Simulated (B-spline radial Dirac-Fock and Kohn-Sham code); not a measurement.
Ra²⁺: non-radiative channels of the 4d5/2 vacancy

System: radium as Ra²⁺ in the configuration [Xe] 4f14 5d10 6s2 6p6.

The computed values come from a B-spline atomic structure program: independent-particle radiative and Coulomb Auger rates from relativistic LDA hole-state orbitals, with Dirac-Fock energies. Kinetic energies are configuration averages from the vacuum level; the two-hole energies are estimated from single-hole states.

```csv
transition,kinetic energy (eV),width (meV),share (%)
N5-N6O1,17.55,81.3,1.3
N5-N7O1,25.53,740,12.0
N5-N6O2,76.82,53.2,0.9
N5-N7O2,84.57,779,12.7
N5-N6O3,117.2,103,1.7
N5-N7O3,125.3,749,12.2
N5-O1O3,151.3,23.7,0.4
N5-N6O4,207.3,45.1,0.7
N5-O2O3,208.1,24.4,0.4
N5-N6O5,213.1,667,10.9
N5-N7O4,215.1,678,11.0
N5-N7O5,221.2,1250,20.3
N5-O1O4,238.6,20.3,0.3
N5-O1O5,244.4,89.9,1.5
N5-N7P1,259.7,135,2.2
N5-N7P2,278.5,115,1.9
N5-N7P3,285.6,108,1.8
N5-O2O5,302.5,69.7,1.1
N5-O3O5,343.2,94.1,1.5
N5-O4O5,430.4,88.4,1.4
N5-O5O5,436.4,98.8,1.6
```

Coster-Kronig rates are the weakest part of this model and often come out 1.5 to 2.5 times too large. The listed channels hold 98 % of the non-radiative rate. Summed by principal shells, of 6.15 eV in all: NNO 83.7 %, NOO 9.1 %, NNP 6.4 %, NOP 0.8 %.
